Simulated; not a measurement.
Consider the formal exchange of groups at a Mg–F bond: `C[N](C)[Mg][F]` + `FCBr` → `C[N](C)[MgH]` + `FC(F)Br`.

Program: an electronic-structure code. Geometries: PBE0-D4/def2-TZVP. ΔE: electronic, gas phase. CCSD(T)/CBS is the MP2 limit (def2-TZVPP, def2-QZVPP) plus CCSD(T) − MP2 in def2-TZVPP, frozen cores. Functionals use def2-TZVPP. For Br, Mg outer-core shells are correlated without core-valence functions, which leaves a few kJ/mol of doubt a bond. Scalar relativity is left out up to krypton. Each species was taken in one conformer, which may not be the lowest.

CCSD(T)/CBS gives +237.9 kJ/mol.

Q: Another level gave +217.9 kJ/mol. Which?
A. RPA@PBE/def2-TZVPP
B. CCSD/def2-TZVPP
C. SCS-MP2/def2-TZVPP
D. CAM-B3LYP-D4/def2-TZVPP

A: A. RPA@PBE/def2-TZVPP 217.9, CCSD/def2-TZVPP 229.1, SCS-MP2/def2-TZVPP 237.5, CAM-B3LYP-D4 223.3 kJ/mol.

Largest T1 diagnostic among the species: 0.011.

The D4 term adds −3.4 kJ/mol with B3LYP and −1.7 kJ/mol with PBE0; it sums over pairs of atoms, weighted by their polarisabilities, and B3LYP, whose exchange is more repulsive, gets the larger term. Leaving LDA and LC-ωPBE aside and taking each functional with its dispersion term where it has one, the values, not all of them listed here, spread over 33.9 kJ/mol, from B97M-V to B2PLYP. LDA lies −19.8 kJ/mol from PBE without D4. At CCSD(T), def2-SVP lies −11.5 kJ/mol from the extrapolated value and def2-TZVPP −11.5 kJ/mol.

B3LYP here is the variant with VWN-RPA as its local correlation; programs differ in this.

CCSD(T)/CBS has its own doubt, a few kJ/mol and more with outer-core shells, so smaller differences from it don't rank the levels.

Wall-clock times of runs on species here (5 to 11 atoms): LC-wPBE/def2-TZVPP single point, 1.2 s on 4 threads; CCSD(T)/def2-SVP single point (4 runs), 0.7 to 4.5 s each on 2 to 4 threads; MP2/def2-QZVPP single point (4 runs), 5.5 to 17 s each on 2 to 4 threads; PBE0-D4/def2-TZVP vibrational analysis (4 runs), 14 s to 1.8 min each on 2 to 4 threads. They ran on Arm Neoverse V1 or Intel Xeon Platinum 8488C (where recorded). Some hosts were shared, so the times are rough. The program was a development build.
